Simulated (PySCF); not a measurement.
## Dipole response of At²⁺ (astatine, charge +2)

[Xe] 4f14 5d10 6s2 6p3, high-spin 4S determinant. Computed with PySCF 2.14 in aug-cc-pVQZ-PP with ECP60MDF (7s7p5d3f2g, 92 functions), with scalar relativity through the core potential. Coupled (time-dependent) response in atomic units; α is the mean over directions.

```csv
method,mean α (bohr³),C₆ (like pair),S(−4)
B3LYP,15.78,127.7,43.64
TPSS,15.96,130.5,44.24
```

S(−4) is the Cauchy moment in α(ω) = α(0) + S(−4) ω² + …

α(iu) at B3LYP:

| u (hartree) | α(iu) (bohr³) |
| --- | --- |
| 0 | 15.78 |
| 0.0500 | 15.67 |
| 0.100 | 15.36 |
| 0.200 | 14.24 |
| 0.300 | 12.74 |
| 0.500 | 9.732 |
| 0.750 | 6.934 |
| 1.00 | 5.154 |
| 1.50 | 3.230 |
| 2.00 | 2.264 |
| 3.00 | 1.319 |
| 5.00 | 0.6074 |

For an ion, C₆ is the dispersion term alone; charge-induced terms of lower order in 1/R come first.

Energies and moments cover only the electrons outside the core potential. Spin-orbit coupling, which splits the p, d and f shells strongly at this Z, is absent. Spin-orbit coupling is strong in this species (close to jj coupling), so the high-spin LS determinant is a model state, not a physical level.
